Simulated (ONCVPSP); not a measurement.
Cutoff test, americium, ONCV

| Quantity | Value |
| --- | --- |
| Element | Am |
| Generator | ONCVPSP 4.0.1 |
| Type | optimised norm-conserving Vanderbilt (ONCV) |
| Functional | LDA (Perdew-Wang 92) |
| Relativity | scalar-relativistic |
| Frozen core | [Xe] 4f14 5d10 5f6 |
| Valence charge | 11 |
| Reference configuration | 6s2 6p6 6d1 7s2 |
| Partial waves | 6s+7s: rc 2.20 bohr, ncon 4, nbas 8, qcut 6.8 1/bohr, 3 projectors, debl 3.8 Ha; 6p: rc 2.40 bohr, ncon 3, nbas 6, qcut 7.2 1/bohr, 2 projectors, debl 3.6 Ha; 6d: rc 4.00 bohr, ncon 5, nbas 9, qcut 3.9 1/bohr, 2 projectors, debl 3.7 Ha |
| Local potential | polynomial inside 1.95 bohr (lpopt 4, dvloc0 0 Ha) |
| Core correction | polynomial model core, fcfact 0.2 |

For each optimised wave give the share of its norm inside rc, the residual kinetic energy above qcut (Ha) and the cutoffs (Ha) for errors of 10, 1, 0.1 and 0.01 mHa per electron.

```tsv
wave	norm inside rc	residual KE	10 mHa	1 mHa	0.1 mHa	0.01 mHa
6s	0.956	4.3e-08	10.8	14.0	16.7	18.8
7s	0.072	4.0e-08	8.8	12.9	16.1	18.6
s projector 3	0.135	5.6e-06	14.1	18.1	20.7	23.2
6p	0.883	4.7e-08	8.3	12.6	15.3	17.6
p projector 2	0.148	1.7e-08	11.0	15.5	18.6	21.0
6d	0.768	7.1e-07	3.5	4.8	5.9	6.8
d projector 2	0.205	1.6e-04	5.7	6.8	11.4	23.1
```

The occupied waves need 14 Ha and 17 Ha for 1 and 0.1 mHa. 1 of 4 tests not solved or not reliable.

The ONCVPSP run behind this took 5.8 s on one thread (processor not recorded).
